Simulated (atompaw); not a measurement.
# Scattering properties, PAW (atompaw) potential for ruthenium

* Element: Ru
* Generator: atompaw 4.2.0.5
* Type: PAW
* Functional: PBEsol
* Relativity: scalar-relativistic
* Frozen core: [Ar] 3d10
* Valence charge: 16
* Reference configuration: 4s2 4p6 4d7 5s1 5p0
* Partial waves: 4s (bound): rc 1.25 bohr; 5s (bound): rc 1.80 bohr; 4p (bound): rc 1.70 bohr; 5p (bound, empty): rc 2.35 bohr; 4d (bound): rc 2.35 bohr; 4d channel at 0.05 Ry: rc 2.35 bohr
* Local potential: troulliermartins scheme with l = 3 at 0 Ry, radius 2.05 bohr
* Core correction: smooth core density matched at 1.35 bohr
* Augmentation charge: besselshape compensation charge, radius 2.25 bohr; PAW radius 2.35 bohr; waves and projectors: custom polynom2 7 10 vanderbiltortho

The phase is arctan(r·u′/u) with u = r·R(r), unwrapped; energies in Ry, scanned from -8 to 5 Ry. A pole is an energy at which the radial function vanishes at the test radius. The pseudo phase is shifted by a multiple of π to meet the all-electron one at the reference energy, and phase errors are pseudo minus all-electron; the curves can meet again beyond the range given. Levels narrower than the energy grid can be missing from the lists of poles.

Problem. For each channel, where are the poles, and over which energies does the pseudopotential scatter like the atom?

Solution.

```csv
channel,radius (bohr),reference energy (Ry),"poles, all-electron","poles, pseudo",unbroken range about the reference energy with phases within 0.05 rad,phase error 1 Ry above the reference energy (rad)
s,2.35,-0.31,"-5.56, 3.55","-5.56, 3.52",the whole range,-0.000
p,2.35,-0.06,-3.28,"-3.28, 3.50",below 0.9,-0.046
d,2.35,-0.38,0.20,0.20,below 3.3,+0.000
```

Phases in the d channel:

```tsv
E (Ry)	all-electron	pseudo
-8.00	1.420	1.420
-7.52	1.415	1.415
-7.04	1.410	1.410
-6.56	1.404	1.404
-6.08	1.397	1.398
-5.60	1.390	1.390
-5.12	1.381	1.381
-4.64	1.371	1.371
-4.16	1.359	1.359
-3.68	1.344	1.344
-3.20	1.325	1.325
-2.72	1.300	1.300
-2.24	1.264	1.264
-1.76	1.204	1.204
-1.28	1.079	1.079
-0.80	0.610	0.610
-0.32	-1.118	-1.118
0.16	-1.554	-1.554
0.64	-1.692	-1.691
1.12	-1.781	-1.781
1.60	-1.870	-1.869
2.08	-1.988	-1.986
2.56	-2.191	-2.184
3.04	-2.631	-2.603
3.52	-3.463	-3.406
4.00	-4.071	-4.032
4.48	-4.337	-4.312
4.96	-4.470	-4.452
```

The atompaw run behind this needed 2.9 s of wall time on one thread (processor not recorded). The command was `atompaw < Ru.input > Ru.log`.
